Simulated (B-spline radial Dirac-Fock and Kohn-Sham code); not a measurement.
## X-ray scattering factor of Pr³⁺

System: Pr³⁺, configuration [Xe] 4f1 6p1 (not the ground configuration).

The computed values come from an atomic code on a B-spline grid: Dirac-Fock orbitals of the configuration average with a finite nucleus. f₀ is the Fourier transform of the spherical electron density, S the Waller-Hartree incoherent function, and s = sin θ/λ. The electron scattering factor follows from the Mott-Bethe formula f_e = 0.023934 Å⁻¹·(Z − f₀)/s².

```tsv
s (Å⁻¹)	f₀	S	f_e (Å)
0	56.000	0.000	–
0.05	55.105	1.101	37.289
0.1	52.850	3.244	14.720
0.15	49.981	5.491	9.594
0.2	46.923	7.812	7.226
0.25	43.850	10.089	5.802
0.3	40.902	12.247	4.813
0.35	38.194	14.253	4.065
0.4	35.773	16.071	3.474
0.45	33.623	17.688	2.999
0.5	31.696	19.131	2.614
0.6	28.328	21.683	2.039
0.7	25.438	24.020	1.639
0.8	22.971	26.234	1.347
0.9	20.918	28.317	1.125
1	19.247	30.249	0.951
1.1	17.890	32.011	0.813
1.2	16.762	33.589	0.702
1.4	14.895	36.218	0.539
1.6	13.236	38.283	0.428
1.8	11.659	39.981	0.350
2	10.194	41.441	0.292
2.5	7.378	44.402	0.198
3	5.816	46.645	0.141
3.5	4.990	48.378	0.106
4	4.432	49.741	0.082
5	3.449	51.687	0.053
6	2.598	52.909	0.037
```

f₀ starts at the number of electrons, 56, and has fallen to half at s ≈ 0.61 Å⁻¹. The sum of ⟨r²⟩ over the electrons is 51.03 bohr². For an ion f_e diverges as s goes to zero, because of the net charge.
